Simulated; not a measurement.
Cost and result for the atomization energy of `BN=CO` (8 atoms, 7 bonds).

| atom | x (Å) | y (Å) | z (Å) |
| --- | --- | --- | --- |
| B1 | 1.033 | 1.112 | -0.300 |
| N2 | 0.080 | 0.242 | 0.133 |
| C3 | -0.792 | -0.526 | 0.558 |
| O4 | -1.188 | -1.662 | -0.040 |
| H5 | 2.171 | 0.950 | 0.039 |
| H6 | 0.716 | 2.016 | -1.021 |
| H7 | -1.347 | -0.363 | 1.482 |
| H8 | -0.675 | -1.769 | -0.851 |

Charge 0, multiplicity 1. Geometry: relaxed with PBE0-D4/def2-TZVP. It is one conformer, not always the lowest. Program: an electronic-structure code. All runs use 2 threads of an Arm Neoverse N1 on a shared host. Times are those of one run each, without the atoms' runs, and a repeat can differ threefold. Electronic energies, without spin–orbit coupling; frozen cores. CCSD(T)/CBS adds CCSD(T) − MP2 in def2-TZVPP to the MP2 limit, and its time is that of the two runs behind it. T1 = 0.015. B3LYP takes the VWN-RPA correlation (the form of Gaussian; ORCA's B3LYP/G). HSE06 is the plane-wave form, built on full-range PBE exchange.

CCSD(T)/CBS is a level of theory with its own doubt, some kJ/mol a heavy atom from the limit and from the frozen cores, so smaller differences don't rank the functionals.

```
                             level  functions  wall time
            LDA (SPW92)/def2-TZVPP        180      1.6 s
              revPBE-D4/def2-TZVPP        180      2.5 s
   PBE-D4/def2-TZVPP (with forces)        180      3.1 s
                  CCSD(T)/def2-SVP         76      3.4 s
               BHLYP-D4/def2-TZVPP        180      3.6 s
               HSE06-D4/def2-TZVPP        180      3.8 s
           CAM-B3LYP-D4/def2-TZVPP        180      3.9 s
 B3LYP-D4/def2-TZVPP (with forces)        180      4.3 s
r2SCAN-D4/def2-TZVPP (with forces)        180      6.5 s
               PBE-QIDH/def2-TZVPP        180      6.5 s
                    MP2/def2-QZVPP        348       22 s
                CCSD(T)/def2-TZVPP        180       69 s
                 CCSD(T)/CBS(def2)          –       91 s
```

(1) What atomization energy does each give, and how far from CCSD(T)/CBS? (Estimate.)

## Answers

(1) The program gave:
| level | atomization (kJ/mol) | difference from CCSD(T)/CBS | per bond |
| --- | --- | --- | --- |
| LDA (SPW92)/def2-TZVPP | 3685.7 | 551.7 | 78.8 |
| revPBE-D4/def2-TZVPP | 3174.2 | 40.2 | 5.7 |
| PBE-D4/def2-TZVPP (with forces) | 3271.3 | 137.3 | 19.6 |
| CCSD(T)/def2-SVP | 2978.7 | -155.3 | -22.2 |
| BHLYP-D4/def2-TZVPP | 3041.1 | -92.9 | -13.3 |
| HSE06-D4/def2-TZVPP | 3176.0 | 42.0 | 6.0 |
| CAM-B3LYP-D4/def2-TZVPP | 3186.5 | 52.5 | 7.5 |
| B3LYP-D4/def2-TZVPP (with forces) | 3177.6 | 43.6 | 6.2 |
| r2SCAN-D4/def2-TZVPP (with forces) | 3169.8 | 35.8 | 5.1 |
| PBE-QIDH/def2-TZVPP | 3121.7 | -12.3 | -1.8 |
| MP2/def2-QZVPP | 3176.4 | 42.4 | 6.1 |
| CCSD(T)/def2-TZVPP | 3046.1 | -87.9 | -12.6 |
| CCSD(T)/CBS(def2) | 3134.0 | 0.0 | 0.0 |

From PBE to PBE0 (25 % exact exchange), in def2-TZVPP and without D4, the atomization energy moves by −97.2 kJ/mol: exact exchange takes away binding that semilocal exchange gives to molecules. The D4 term adds +16.4 kJ/mol with B3LYP and +8.5 kJ/mol with PBE0; it sums over pairs of atoms, weighted by their polarisabilities, and B3LYP, whose exchange is more repulsive, gets the larger term. Leaving LDA and LC-ωPBE aside and taking each functional with its dispersion term where it has one, the values spread over 230.1 kJ/mol, from BHLYP-D4 to PBE-D4. LDA lies +424.7 kJ/mol from PBE without D4, its usual overbinding.
